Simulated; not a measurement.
Born–Oppenheimer molecular dynamics of CH₈BNO (12 atoms, charge 0, multiplicity 1). It starts at the highest image of a converged band. Of that band: Neighbouring images differ by up to 1.5 eV, so the band resolves the path poorly. A vibrational analysis at the climbing image gives one clearly imaginary mode, 1840i cm⁻¹: a first-order saddle point.

Computed with an electronic-structure code, RHF/6-31G*.

| Quantity | Value |
| --- | --- |
| ensemble | NVE (velocity Verlet) |
| time step | 0.5 fs |
| steps asked | 200 |
| starting velocities drawn for | 100 K |
| seed | 8177 |

First frame:

```xyz
12
Properties=species:S:1:pos:R:3
B -0.249 0.134 0.368
N 0.256 0.113 1.866
H -0.336 -0.328 2.542
H 1.205 -0.162 2.023
H 0.566 -0.228 -0.430
H -1.367 -0.290 0.246
O -0.279 1.730 0.438
C -1.461 2.450 0.208
H -1.734 2.362 -0.836
H -2.279 2.075 0.815
H -1.288 3.493 0.441
H 0.027 1.366 1.515
```

(1) What does the run give?

(2) What happens to the structure?

(3) How do temperature and energy run in time?

Answers

(1) All steps were run.

```yaml
steps_done: 200
time_covered: 100 fs
mean_temperature_over_the_second_half: 695 K
spread_of_the_potential_energy_over_the_second_half: 13.3 meV per atom
mean_potential_energy_of_the_second_half_above_the_start: -64.2 meV per atom
```

The conserved energy stayed within 0.69 meV per atom of its start (net change -0.33 meV per atom), so the integration is sound. The kinetic energy rose, since the run started high on the potential surface and went downhill. It ends in pieces (CH5BO + H3N), so much of that is their flight and rotation, not heat. A run of 0.1 ps of so small a system gives no equilibrium averages. The orbitals stay closed-shell, which can raise the energy where a bond breaks towards radicals; this wasn't checked here.

(2) Between its relaxed ends the band would form B1–O7, N2–H12 and break O7–H12. These pairs go: B1–O7 1.60 → 1.33 Å, N2–H12 1.32 → 1.03 Å, O7–H12 1.18 → 5.08 Å. In the last frame they stand as after the step (other bonds may differ from the relaxed reactants and products). Also parted: B1–N2 1.58 → 3.59 Å. It ends as CH5BO + H3N. Pairs count as bonded within 1.25 times the sum of covalent radii (0.12 Å more for H–H). Another seed would give other details.

(3) 
```csv
time (fs),T (K),potential energy less start (eV),conserved less start (meV/atom)
0,100,0.000,0.00
8,286,-0.239,0.11
16,592,-0.634,0.18
24,717,-0.798,-0.03
32,840,-0.963,-0.51
40,872,-1.005,-0.53
48,581,-0.618,0.39
56,726,-0.814,-0.47
64,765,-0.865,-0.51
72,611,-0.661,0.02
80,487,-0.498,0.25
88,656,-0.717,0.08
96,797,-0.904,-0.26
```

Run time: 3.1 min on 1 thread of Arm Neoverse V2, on a shared host, peak memory 0.15 GiB.
